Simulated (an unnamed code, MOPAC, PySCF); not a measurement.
Constitutional and geometric isomers with formula C2H2N2. Isolated molecules, 0 K electronic values unless said otherwise. Strings in code marks are SMILES.

Quantity: electronic energy of isomers of C2H2N2 relative to `C=NC#N`, in kcal/mol. The restricted reference of `C=NC#N`, `N=C=C=N` and `[H]/N=c1\cn1` is unstable towards unrestricted orbitals. Semi-empirical values (MOPAC) are differences of heats of formation.

Level 1: frozen-core CCSD(T)/6-31g // B3LYP-D3(BJ)/def2-TZVP (unnamed code)
Level 2: LC-ωPBE/cc-pVTZ // B3LYP-D3(BJ)/def2-TZVP (unnamed code)
Level 3: PBE-D3(BJ)/def2-TZVP // B3LYP-D3(BJ)/def2-TZVP (PySCF)
Level 4: AM1 // B3LYP-D3(BJ)/def2-TZVP (MOPAC)

```
species         level 1  level 2  level 3  level 4
--------------  -------  -------  -------  -------
`N=C=C=N`          36.9     34.5     26.2     23.9
`[H]/N=c1\cn1`     57.5     27.4     29.8     50.5
```
